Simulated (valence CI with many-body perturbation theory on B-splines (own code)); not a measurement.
**Energy levels of Cf XLIX**

Level of theory: relativistic CI+MBPT: four valence electrons over a frozen Dirac-Fock core [Kr] 4d10, a basis of 7 s, 7 p, 7 d, 7 f, 4 g, 2 h functions for each j, with the one-electron correlation potential Σ1, the two-electron term Σ2, the three-electron term Σ3, Breit, model QED; selected CI, second order for the rest, scaled by the run's own slope (own B-spline code, finite nucleus).

No measured spectrum was set against this ion. As an estimate, large intervals hold to a few tenths of a per cent, small ones and those within an open d or f shell to about a per cent. The list stops below the first excitations out of the core.

Levels 46 to 90 of 107, with energies above the lowest level, (4f5/2^4) J=4. "Leading %" is the weight of the configuration and term that name the level; weights of strongly mixed levels are sums over their largest components and can fall short. In the jj column 3d3/2^4 stands for four electrons in 3d with j = 3/2. Lifetimes count E1, E2, E3, M1 and M2 decay at the calculated energies, and are blank where another channel may lead or the interval is too uncertain; long ones can be off by a factor of two.

```csv
No.,Configuration,Term,J,E (eV),Leading %,Second component,Lifetime,g,Leading jj
46,4f4,3H,5,53.774,37,16 % 4f4 3G,17.6 μs,1.096,4f5/2^2 4f7/2^2 (83 %)
47,4f4,3G,4,54.368,54,21 % 4f4 3H,16.8 μs,1.010,4f5/2^2 4f7/2^2 (93 %)
48,4f4,5D,2,54.404,41,25 % 4f4 3F,9.00 μs,1.162,4f5/2^2 4f7/2^2 (89 %)
49,4f4,3G,3,54.473,44,28 % 4f4 3F,25.4 μs,0.975,4f5/2^2 4f7/2^2 (89 %)
50,4f4,5D,3,55.068,34,32 % 4f4 3F,13.5 μs,1.163,4f5/2^2 4f7/2^2 (86 %)
51,4f4,1L,8,55.823,51,45 % 4f4 3K,53.9 μs,1.048,4f5/2^2 4f7/2^2 (98 %)
52,4f4,5D,0,56.394,56,25 % 4f4 1S,4.84 μs,,4f5/2^2 4f7/2^2 (93 %)
53,4f4,3K,7,56.905,60,35 % 4f4 3I,,1.060,4f5/2^2 4f7/2^2 (92 %)
54,4f4,3K,7,58.943,49,32 % 4f4 5I,4.51 μs,1.052,4f5/2 4f7/2^3 (88 %)
55,4f4,3H,5,59.592,45,25 % 4f4 3G,,1.039,4f5/2^2 4f7/2^2 (83 %)
56,4f4,3F,3,59.703,35,25 % 4f4 3D,10.3 μs,1.055,4f5/2^2 4f7/2^2 (87 %)
57,4f4,1I,6,60.021,42,31 % 4f4 3I,54.1 μs,1.037,4f5/2^2 4f7/2^2 (90 %)
58,4f4,5I,8,60.594,44,24 % 4f4 1L,6.16 μs,1.087,4f5/2 4f7/2^3 (90 %)
59,4f4,3G,4,60.653,33,25 % 4f4 3F,17.1 μs,1.044,4f5/2^2 4f7/2^2 (87 %)
60,4f4,3P,2,61.606,38,26 % 4f4 3D,30.0 μs,1.152,4f5/2^2 4f7/2^2 (83 %)
61,4f4,3P,1,62.445,51,33 % 4f4 3D,,1.129,4f5/2^2 4f7/2^2 (83 %)
62,4f4,3G,4,63.833,44,21 % 4f4 3H,5.99 μs,1.026,4f5/2 4f7/2^3 (64 %)
63,4f4,3F,2,64.869,39,28 % 4f4 3P,5.68 μs,1.176,4f5/2 4f7/2^3 (75 %)
64,4f4,3L,9,65.214,72,28 % 4f4 3M,10.3 μs,1.076,4f5/2 4f7/2^3 (100 %)
65,4f4,3H,6,65.531,54,23 % 4f4 3I,8.31 μs,1.127,4f5/2 4f7/2^3 (78 %)
66,4f4,3I,5,65.750,26,20 % 4f4 5F,4.53 μs,1.090,4f5/2 4f7/2^3 (92 %)
67,4f4,3D,1,65.792,55,28 % 4f4 3P,4.99 μs,0.748,4f5/2 4f7/2^3 (93 %)
68,4f4,3F,3,66.109,41,36 % 4f4 3D,5.81 μs,1.182,4f5/2 4f7/2^3 (96 %)
69,4f4,3H,4,67.002,34,19 % 4f4 3F,6.30 μs,1.045,4f5/2 4f7/2^3 (52 %)
70,4f4,3I,7,68.921,49,39 % 4f4 1K,,1.057,4f5/2 4f7/2^3 (97 %)
71,4f4,3F,2,69.116,42,33 % 4f4 3P,,1.063,4f5/2^2 4f7/2^2 (58 %)
72,4f4,3M,10,69.733,52,48 % 4f4 1N,10.4 μs,1.044,4f5/2 4f7/2^3 (96 %)
73,4f4,3H,6,69.941,62,19 % 4f4 1I,11.1 μs,1.126,4f5/2^2 4f7/2^2 (52 %)
74,4f4,1G,4,70.714,40,21 % 4f4 3H,,1.043,4f5/2 4f7/2^3 (85 %)
75,4f4,3F,4,70.835,36,28 % 4f4 1G,,1.143,4f5/2 4f7/2^3 (54 %)
76,4f4,3H,5,71.958,36,26 % 4f4 3G,4.97 μs,1.108,4f5/2 4f7/2^3 (86 %)
77,4f4,3G,3,72.024,48,34 % 4f4 3F,4.09 μs,0.917,4f5/2 4f7/2^3 (89 %)
78,4f4,3H,6,72.301,32,29 % 4f4 1I,,1.050,4f5/2 4f7/2^3 (93 %)
79,4f4,1D,2,72.787,53,23 % 4f4 3D,,0.966,4f5/2 4f7/2^3 (82 %)
80,4f4,3G,5,72.914,53,30 % 4f4 3H,,1.094,4f5/2 4f7/2^3 (86 %)
81,4f4,1I,6,74.016,41,32 % 4f4 3H,,1.068,4f5/2 4f7/2^3 (62 %)
82,4f4,3F,3,74.789,38,22 % 4f4 5D,,1.132,4f5/2 4f7/2^3 (92 %)
83,4f4,1G,4,75.098,36,30 % 4f4 3F,,1.059,4f5/2 4f7/2^3 (62 %)
84,4f4,3K,8,75.764,49,46 % 4f4 1L,,1.054,4f5/2 4f7/2^3 (97 %)
85,4f4,3I,7,77.538,59,29 % 4f4 3K,,1.083,4f5/2 4f7/2^3 (98 %)
86,4f4,3P,2,80.141,44,23 % 4f4 3D,,1.222,4f5/2 4f7/2^3 (50 %)
87,4f4,3H,4,80.215,58,32 % 4f4 3F,,0.972,4f5/2 4f7/2^3 (63 %)
88,4f4,3D,1,81.294,55,29 % 4f4 3P,3.87 μs,0.943,4f5/2 4f7/2^3 (91 %)
89,4f4,3G,5,81.432,46,25 % 4f4 3H,,1.082,4f5/2 4f7/2^3 (86 %)
90,4f4,1F,3,81.510,54,25 % 4f4 3D,,1.061,4f5/2 4f7/2^3 (93 %)
```

Where two levels of one J and parity lie close, their mixing, g and order are uncertain.

The calculation behind this took 2.8 min of wall time on one thread of Intel Xeon at 2.3 GHz. The host was shared with other jobs.
